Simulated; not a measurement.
W3+, 71 electrons, occupied as [Xe] 4f13 5d4 (not the ground configuration).

Calculated with a radial shooting solver on a logarithmic mesh with Libxc functionals: scalar-relativistic Kohn-Sham, PBEsol, spin-polarised, spherical densities, finite nucleus; open shells are filled with parallel spins first (spin-orbit coupling, left out, can overturn this in heavy ions); Fermi nuclear charge, rms radius 5.3658 fm.

Energy parts (eV):
total: -438980.91
kinetic: 483493.18
electron-nucleus: -1082667.09
Hartree: 168808.96
exchange-correlation: -8615.96

Orbitals (lengths in bohr, moments of r in powers of bohr; r(90%) holds 90 % of the orbital's charge):
orbital  occ.  eigenvalue (eV)      <r>  r(90%)
1s up       1        -69483.56  0.01835  0.0334
1s down     1        -69483.57  0.01835  0.0334
2s up       1        -12027.15  0.07760   0.120
2s down     1        -12026.90  0.07760   0.120
2p up       3        -10527.25  0.06945   0.113
2p down     3        -10527.04  0.06945   0.113
3s up       1        -2802.154   0.2012   0.295
3s down     1        -2801.452   0.2012   0.295
3p up       3        -2357.800   0.2014   0.301
3p down     3        -2357.085   0.2014   0.301
3d up       5        -1845.512   0.1824   0.283
3d down     5        -1844.873   0.1824   0.283
4s up       1        -609.9392   0.4489   0.644
4s down     1        -608.6066   0.4490   0.644
4p up       3        -463.7555   0.4769   0.693
4p down     3        -462.4671   0.4770   0.693
4d up       5        -278.3116   0.5089   0.762
4d down     5        -277.0140   0.5089   0.762
4f up       7         -72.4466   0.5905   0.970
4f down     6         -70.9764   0.5880   0.964
5s up       1        -113.5116    1.052    1.51
5s down     1        -111.1240    1.046    1.50
5p up       3         -76.5664    1.215    1.77
5p down     3         -73.7096    1.207    1.75
5d up       4         -34.2896    1.679    2.53
5d down     0         -30.9564    1.690    2.57

The highest occupied level is 5d up at -34.290 eV. The electron density at the nucleus is 1.514e+06 e/bohr^3 (large components only). The density falls to 0.001 e/bohr^3 at r = 3.40 bohr. Spin moment in Bohr magnetons: 5.

Timing: the calculation behind this needed 0.37 s on one thread (processor not recorded).
